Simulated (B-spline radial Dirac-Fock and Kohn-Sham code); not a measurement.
Core and valence levels of Bk⁸¹⁺

System: Bk⁸¹⁺, [Ne] 3s2 3p4; nuclear rms radius 5.8153 fm (A = 247).

Input of the calculation (task.json; shells as n, l, electrons):

```json
{"items": [{
  "Z": 97,
  "q": 81,
  "cfg": [[1, 0, 2], [2, 0, 2], [2, 1, 6], [3, 0, 2], [3, 1, 4]],
  "A": 247,
  "rrms": 5.8153,
  "do": ["binding"]
}]}
```

Run with: `python xray_run.py task.json out`

Calculated with a radial atomic solver, using Dirac-Fock (average of configuration) total-energy differences with a finite nucleus, the Breit interaction including its frequency dependence, and self-energy and vacuum-polarisation corrections. Correlation energy is missing from these numbers. Energies are counted from the vacuum level. Subshells whose hole state is unreliable or did not converge are left out.

All terms are in eV, carry their sign (relaxation lowers the binding energy) and add up to the binding energy; ⟨r⟩ is the mean radius of the orbital in the initial state.

```csv
subshell,−ε (Koopmans),relaxation,Gaunt,retardation,self-energy,vacuum polarisation,binding energy,⟨r⟩ (bohr)
1s,140309.3,-39.97,-632.60,59.61,-425.99,115.21,139385.5,0.013
2s,32905.6,-8.00,-77.94,5.83,-74.03,19.42,32770.8,0.052
2p1/2,32092.7,-11.24,-127.23,9.46,-9.12,2.86,31957.4,0.041
3s,13068.2,-0.92,-20.03,2.13,-19.84,5.20,13034.7,0.128
3p,11851.2,-0.95,-23.71,4.75,-2.88,0.22,11828.6,0.135
```

For the deepest level, K (1s), the Breit terms make up -0.411 % of the binding energy, QED -0.223 % and orbital relaxation -0.029 %.

Going to the tabulated ground configuration of the next ion removes an electron from M2,3 (3p), computed at 11828.6 eV. NIST lists 11380 ± 160 eV as the ionisation energy of this species (theoretical), -448.63 eV from the computed value. Where a p, d or f shell is open in either ion the computed value averages over both j values and all terms, while the table refers to the lowest levels; that difference holds spin-orbit splitting (largest in heavy or highly charged ions), term energies where several electrons share open shells, and correlation, and it can reach 10 % or more.
